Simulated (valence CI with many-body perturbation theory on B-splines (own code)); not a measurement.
# Level structure of Rf LXXII

Method: valence CI with perturbative core correlation (CI+MBPT): five valence electrons over a frozen Dirac-Fock core [Ar] 3d10, radial functions for each j: 9 s, 9 p, 8 d, 6 f, 3 g, 1 h, with the one-electron correlation potential Σ1 (screened to all orders), the two-electron term Σ2, the three-electron term Σ3, Breit, model QED; selected single and double excitations, second order for the rest, scaled by the run's own slope (own B-spline code, finite nucleus).

No measured spectrum was set against this ion. As an estimate, large intervals hold to a few tenths of a per cent, small ones and those within an open d or f shell to about a per cent. Among the levels kept, up to 690 cm⁻¹ of a level comes from second order outside the variational space, and about a tenth of that is noise between levels of different J, which matters for small intervals.

Levels 1 to 33 of 33, with energies above the lowest level, (4s^2 4p1/2^2 4p3/2) J=3/2. "Leading %" is the weight of the configuration and term that name the level; weights of strongly mixed levels are sums over their largest components and can fall short, so below about 35 % the name and the second component can differ from the true leading terms, or belong to a minority configuration. In the jj column 3d3/2^4 stands for four electrons in 3d with j = 3/2. Lifetimes count E1, E2, E3, M1 and M2 decay at the calculated energies, and are blank where another channel may lead or the interval is too uncertain; long ones can be off by a factor of two.

| No. | Configuration | Term | J | E (Ry) | Leading % | g | Lifetime | Leading jj |
| --- | --- | --- | --- | --- | --- | --- | --- | --- |
| 1 | 4s²4p³ | ²P° | 3/2 | 0.000 | 49 | 1.329 |  | 4s^2 4p1/2^2 4p3/2 (100 %) |
| 2 | 4s²4p²4d | ²D | 3/2 | 19.594 | 43 | 0.783 | 15.7 ps | 4s^2 4p1/2^2 4d3/2 (100 %) |
| 3 | 4s²4p²4d | ²D | 5/2 | 29.163 | 36 | 1.192 | 725 fs | 4s^2 4p1/2^2 4d5/2 (100 %) |
| 4 | 4s²4p³ | ⁴S° | 3/2 | 44.400 | 55 | 1.456 | 501 ps | 4s^2 4p1/2 4p3/2^2 (100 %) |
| 5 | 4s²4p³ | ²D° | 5/2 | 44.984 | 99 | 1.186 | 852 ps | 4s^2 4p1/2 4p3/2^2 (99 %) |
| 6 | 4s²4p³ | ²P° | 1/2 | 45.833 | 100 | 0.648 | 768 ps | 4s^2 4p1/2 4p3/2^2 (100 %) |
| 7 | 4s²4p²4f | ²F° | 5/2 | 50.300 | 41 | 0.846 | 894 fs | 4s^2 4p1/2^2 4f5/2 (99 %) |
| 8 | 4s²4p²4f | ²F° | 7/2 | 53.294 | 37 | 1.134 | 1.75 ps | 4s^2 4p1/2^2 4f7/2 (100 %) |
| 9 | 4s4p⁴ | ⁴P | 5/2 | 58.231 | 67 | 1.457 | 423 fs | 4s 4p1/2^2 4p3/2^2 (97 %) |
| 10 | 4s4p⁴ | ²S | 1/2 | 60.062 | 62 | 2.011 | 171 fs | 4s 4p1/2^2 4p3/2^2 (94 %) |
| 11 | 4s4p⁴ | ²P | 3/2 | 60.187 | 47 | 1.177 | 92.9 fs | 4s 4p1/2^2 4p3/2^2 (89 %) |
| 12 | 4s²4p²4d | ⁴F | 5/2 | 63.836 | 46 | 0.959 | 21.2 ps | 4s^2 4p1/2 4p3/2 4d3/2 (99 %) |
| 13 | 4s²4p²4d | ⁴F | 3/2 | 63.958 | 40 | 0.888 | 929 fs | 4s^2 4p1/2 4p3/2 4d3/2 (98 %) |
| 14 | 4s²4p²4d | ⁴D | 1/2 | 63.960 | 80 | 0.191 | 21.9 ps | 4s^2 4p1/2 4p3/2 4d3/2 (99 %) |
| 15 | 4s²4p²4d | ²G | 7/2 | 64.494 | 56 | 1.009 | 84.8 ps | 4s^2 4p1/2 4p3/2 4d3/2 (99 %) |
| 16 | 4s²4p²4d | ²D | 5/2 | 66.276 | 38 | 1.139 | 47.5 fs | 4s^2 4p1/2 4p3/2 4d3/2 (98 %) |
| 17 | 4s²4p²4d | ²D | 3/2 | 66.579 | 36 | 1.186 | 32.2 fs | 4s^2 4p1/2 4p3/2 4d3/2 (91 %) |
| 18 | 4s²4p²4d | ²P | 1/2 | 66.658 | 39 | 1.673 | 41.0 fs | 4s^2 4p1/2 4p3/2 4d3/2 (95 %) |
| 19 | 4s²4p²4d | ⁴D | 7/2 | 72.468 | 48 | 1.304 | 227 ps | 4s^2 4p1/2 4p3/2 4d5/2 (100 %) |
| 20 | 4s²4p²4d | ²G | 9/2 | 73.173 | 65 | 1.176 | 2.44 ns | 4s^2 4p1/2 4p3/2 4d5/2 (100 %) |
| 21 | 4s²4p²4d | ²P | 3/2 | 73.333 | 48 | 1.321 | 963 fs | 4s^2 4p1/2 4p3/2 4d5/2 (99 %) |
| 22 | 4s²4p²4d | ²F | 5/2 | 73.562 | 39 | 1.104 | 1.02 ps | 4s^2 4p1/2 4p3/2 4d5/2 (99 %) |
| 23 | 4s²4p²4d | ⁴P | 5/2 | 74.629 | 41 | 1.293 | 328 fs | 4s^2 4p1/2 4p3/2 4d5/2 (98 %) |
| 24 | 4s²4p²4d | ²F | 7/2 | 74.849 | 67 | 1.134 | 402 fs | 4s^2 4p1/2 4p3/2 4d5/2 (99 %) |
| 25 | 4s²4p²4d | ²D | 3/2 | 75.158 | 60 | 0.936 | 595 fs | 4s^2 4p1/2 4p3/2 4d5/2 (99 %) |
| 26 | 4s²4p²4d | ²P | 1/2 | 75.299 | 55 | 1.216 | 487 fs | 4s^2 4p1/2 4p3/2 4d5/2 (98 %) |
| 27 | 4s4p³4d | ⁴D° | 5/2 | 77.590 | 29 | 1.239 | 5.98 ps | 4s 4p1/2^2 4p3/2 4d3/2 (98 %) |
| 28 | 4s4p³4d | ⁴D° | 3/2 | 77.653 | 29 | 1.243 | 1.82 ps | 4s 4p1/2^2 4p3/2 4d3/2 (98 %) |
| 29 | 4s4p³4d | ⁴P° | 1/2 | 77.701 | 48 | 2.284 | 8.01 ps | 4s 4p1/2^2 4p3/2 4d3/2 (99 %) |
| 30 | 4s4p³4d | ²F° | 7/2 | 78.251 | 26 | 1.216 | 5.88 ps | 4s 4p1/2^2 4p3/2 4d3/2 (98 %) |
| 31 | 4s4p³4d | ²D° | 3/2 | 79.345 | 34 | 1.005 | 168 fs | 4s 4p1/2^2 4p3/2 4d3/2 (92 %) |
| 32 | 4s4p³4d | ²F° | 5/2 | 79.895 | 36 | 0.924 | 84.5 fs | 4s 4p1/2^2 4p3/2 4d3/2 (95 %) |
| 33 | 4s4p³4d | ⁴D° | 1/2 | 79.985 | 44 | 0.541 | 104 fs | 4s 4p1/2^2 4p3/2 4d3/2 (95 %) |

The ionisation energy to 4s²4p² ³P0 of the next ion comes out as 5393.2 eV (NIST: 5390 ± 60 eV (theoretical)). All 33 levels together are meant to be complete up to 82.519 Ry.

Timing: the calculation behind this took 58 s (wall time) on one thread of Arm Neoverse V2. The host was shared with other jobs.
